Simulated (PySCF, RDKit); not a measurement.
Constitutional and geometric isomers with formula CH7B3. Isolated molecules, 0 K electronic values unless said otherwise. One relaxed conformer stands for each flexible species; it need not be the lowest. Strings in code marks are SMILES.

Quantity: electronic energy of isomers of CH7B3 relative to `BC(B)B`, in kcal/mol. Force-field values (RDKit) are differences of steric energies, which aren't made for comparing isomers with other bonds.

Level 1: PBE-D3(BJ)/def2-TZVP // B3LYP-D3(BJ)/def2-TZVP (PySCF)
Level 2: B3LYP/6-311+G** // B3LYP-D3(BJ)/def2-TZVP (PySCF)
Level 3: HF/STO-3G // B3LYP-D3(BJ)/def2-TZVP (PySCF)
Level 4: UFF, relaxed from the DFT geometry (RDKit)

```
species   level 1  level 2  level 3  level 4
--------  -------  -------  -------  -------
`BBCB`       12.9     10.9     8.26    -0.64
`BB(B)C`     14.4     13.7     11.3    -1.04
`BBBC`       10.4     9.85     9.49    -1.85
```
